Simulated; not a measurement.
Species: Fm10+. Configuration: [Rn] 5f4. Method: scalar-relativistic Kohn-Sham, r2SCAN, spin-polarised, spherical densities, finite nucleus; open shells are filled with parallel spins first (spin-orbit coupling, left out, can overturn this in heavy ions); meta-GGA in the generalised Kohn-Sham scheme; Fermi nuclear charge, rms radius 5.89 fm (estimated from 0.836 A^(1/3) + 0.57 fm); computed with a radial shooting solver on a logarithmic mesh with Libxc functionals.

Unscreened Slater integrals over Kohn-Sham orbitals (cm^-1). They are taken over the spin-up orbitals.

\begin{tabular}{lr}
integral & value \\ \hline
F0(6p,6p) & 151740 \\
F2(6p,6p) & 83814 \\
F0(6p,5f) & 173500 \\
F2(6p,5f) & 75528 \\
G2(6p,5f) & 38332 \\
G4(6p,5f) & 30900 \\
F0(6p,6s) & 161590 \\
G1(6p,6s) & 102340 \\
F0(6p,5d) & 181060 \\
F2(6p,5d) & 66625 \\
G1(6p,5d) & 19037 \\
G3(6p,5d) & 19018 \\
F0(5f,5f) & 224660 \\
F2(5f,5f) & 116060 \\
F4(5f,5f) & 77757 \\
F6(5f,5f) & 57893 \\
F0(5f,6s) & 192350 \\
G3(5f,6s) & 51989 \\
F0(5f,5d) & 245180 \\
F2(5f,5d) & 124610 \\
F4(5f,5d) & 83194 \\
G1(5f,5d) & 153600 \\
G3(5f,5d) & 96638 \\
G5(5f,5d) & 69698 \\
F0(6s,6s) & 175040 \\
F0(6s,5d) & 203040 \\
G2(6s,5d) & 35229 \\
F0(5d,5d) & 273510 \\
F2(5d,5d) & 145270 \\
F4(5d,5d) & 99650 \\
\end{tabular}

Derived for the open shells (J is the average intra-shell exchange parameter used in DFT+U). 5f: F4/F2 = 0.670, F6/F2 = 0.499, J = (286 F2 + 195 F4 + 250 F6)/6435 = 9764 cm^-1.

Cost: the calculation behind this needed 0.27 s (wall time) on one thread (processor not recorded).
